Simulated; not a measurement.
Reaction (homolysis of the Ge–S bond): `N#[C][GeH2][SH]` → `N#[C][GeH2]`• + `[SH]`•

Computed with an electronic-structure code on PBE0-D4/def2-TZVP structures; ΔE is electronic, products minus reactants. CCSD(T)/CBS adds triple-zeta CCSD(T) − MP2 to the extrapolated MP2 energy (def2 sets, frozen cores). This one scheme is used for every species. Functionals use def2-TZVPP. B3LYP here is the variant with VWN-RPA as its local correlation; programs differ in this. No spin–orbit coupling; open shells (•) take unrestricted orbitals. For Ge outer-core shells are correlated without core-valence functions, which leaves a few kJ/mol of doubt a bond. Scalar relativity is left out up to krypton. One conformer a species, not always the lowest.

`N#[C][GeH2][SH]`:

```xyz
7

N     1.812    0.345    1.934
C     1.134    0.017    1.063
Ge   -0.030   -0.520   -0.378
S    -0.995    1.267   -1.239
H    -1.039   -1.496    0.229
H     0.840   -1.137   -1.471
H    -1.722    1.524   -0.138
```

`N#[C][GeH2]`•:

```xyz
5

N    -0.716    1.467   -1.600
C    -0.374    0.782   -0.735
Ge    0.151   -0.241    0.792
H    -0.720   -1.502    0.847
H     1.659   -0.506    0.696
```

`[SH]`•:

Cartesian coordinates in Å:
```
S -0.643 -0.179 0.083
H 0.643 0.179 -0.083
```

| level | ΔE (kJ/mol) |
| --- | --- |
| B3LYP-D4 | 322.9 |
| BHLYP-D4 | 319.6 |
| MP2/def2-TZVPP | 361.8 |
| HF/CBS(def2) | 229.3 |

(1) What does CCSD(T)/CBS give? (An estimate is asked.)

Largest T1 diagnostic among the species: 0.020.

Results:

(1) The calculation gave: +347.1 kJ/mol. The listed levels differ from it by -24.2, -27.5, 14.7, -117.8 kJ/mol.

From r2SCAN to r2SCAN0 (25 % exact exchange), in def2-TZVPP and without D4, ΔE moves by −4.0 kJ/mol: exact exchange takes away binding that semilocal exchange gives to molecules. The D4 term adds +11.0 kJ/mol with B3LYP and +5.9 kJ/mol with PBE0; it sums over pairs of atoms, weighted by their polarisabilities, and B3LYP, whose exchange is more repulsive, gets the larger term. In def2-TZVPP, CCSD(T) changes the Hartree–Fock value by +103.2 kJ/mol (the triples alone add +10.6 kJ/mol) and MP2 changes it by +130.7 kJ/mol; breaking electron pairs costs correlation energy, which Hartree–Fock lacks.

CCSD(T)/CBS has its own doubt, a few kJ/mol and more with outer-core shells, so smaller differences from it don't rank the levels.

Wall times of runs on species here (2 to 7 atoms): PBE0-D4/def2-TZVPP single point (3 runs), 1 to 2.7 s each; BHLYP-D4/def2-TZVPP single point (3 runs), 0.61 to 3.2 s each; B3LYP-D4/def2-TZVPP single point (3 runs), 0.86 to 3.3 s each; PBE0-D4/def2-TZVP relaxation (3 runs), 1.9 to 24 s each; CCSD(T)/def2-TZVPP single point (3 runs), 1.4 to 49 s each; PBE0-D4/def2-TZVP vibrational analysis (3 runs), 3.9 to 61 s each. They ran on 2 threads of AMD EPYC 7R13 or Intel Xeon 6975P-C (where recorded). Some hosts were shared with other jobs. The program was a development build.
